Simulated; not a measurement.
Isoelectronic series with 13 electrons, all held in the configuration [Ne] 3s2 3p1, which need not be the ground one along the series. Calculated with a radial shooting solver on a logarithmic mesh with Libxc functionals: scalar-relativistic Kohn-Sham, r2SCAN, spin-polarised, spherical densities, finite nucleus; open shells are filled with parallel spins first (spin-orbit coupling, left out, can overturn this in heavy ions); meta-GGA in the generalised Kohn-Sham scheme; Fermi nuclear charge, rms radius of each element as measured or else 0.836 A^(1/3) + 0.57 fm. Total energies (hartree) and mean radii <r> (bohr) (* marks an orbital that is empty in some or all of the ions):

ion,E (hartree),3p down*,3p up,3s down,3s up,2p down
Al,-242.79133,3.241,3.367,2.548,2.591,0.6020
Sc8+,-741.58550,0.9693,0.9657,0.9508,0.9475,0.3042
Cu16+,-1525.81597,0.5899,0.5883,0.5984,0.5967,0.2034
Rb24+,-2602.85260,0.4246,0.4237,0.4361,0.4351,0.1524
Rh32+,-3983.55377,0.3311,0.3306,0.3416,0.3410,0.1214
I40+,-5682.57998,0.2707,0.2703,0.2794,0.2790,0.1006
Pm48+,-7719.2111,0.2282,0.2280,0.2350,0.2347,0.08553
Tm56+,-10118.5593,0.1967,0.1966,0.2015,0.2013,0.07413
Ir64+,-12913.5615,0.1724,0.1722,0.1751,0.1750,0.06516
At72+,-16147.8293,0.1529,0.1528,0.1537,0.1536,0.05790
Np80+,-19879.8692,0.1369,0.1368,0.1357,0.1356,0.05189
Md88+,-24191.3694,0.1235,0.1234,0.1202,0.1201,0.04681
Mt96+,-29198.6910,0.1121,0.1121,0.1065,0.1065,0.04245
Ts104+,-35074.0713,0.1022,0.1022,0.09417,0.09420,0.03866

Timing: 14 timed runs behind this needed 0.1 to 2.8 s of wall time each (median 0.1 s), on one thread of Arm Neoverse V2. The hosts were shared with other jobs.
